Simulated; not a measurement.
input.yaml

```yaml
crystal:
  periodic: [false, false, false]
  atoms:
    - { symbol: Al, position_ang: [-0.734157, 0.385257, -0.852251] }
    - { symbol: H, position_ang: [0.999818, 0.4422, -1.232431] }
    - { symbol: Cl, position_ang: [-1.261778, -1.595551, -1.483992] }
    - { symbol: Cl, position_ang: [-1.446163, 2.077951, -1.933793] }
    - { symbol: H, position_ang: [0.770233, -0.384939, 1.04935] }
    - { symbol: "N", position_ang: [-0.658797, 0.40346, 1.012332] }
    - { symbol: H, position_ang: [1.313825, -0.076541, -0.531904] }
    - { symbol: O, position_ang: [1.644995, -0.765045, 0.622975] }
    - { symbol: H, position_ang: [-1.419545, -0.115101, 1.460213] }
    - { symbol: H, position_ang: [-0.63519, 1.319478, 1.468139] }
    - { symbol: H, position_ang: [1.426759, -1.691267, 0.421363] }
basis:
  gaussian: { orbitals: cc-pVDZ }
hamiltonian:
  xc: r2scan
  dispersion: d4
phonons: {}
```

Launched with:

```bash
$ dft run input.yaml --threads 4 --pin off --max-ram 5120MiB --backend cpu --events-out ev --progress --plain --runs-dir out
```

Hardware: 4 threads of Arm Neoverse N1 (shared host).

Q: Roughly how long does this run take, and how much memory?

A: 2.7 min, with a peak of 0.22 GiB, for 0 ionic steps.
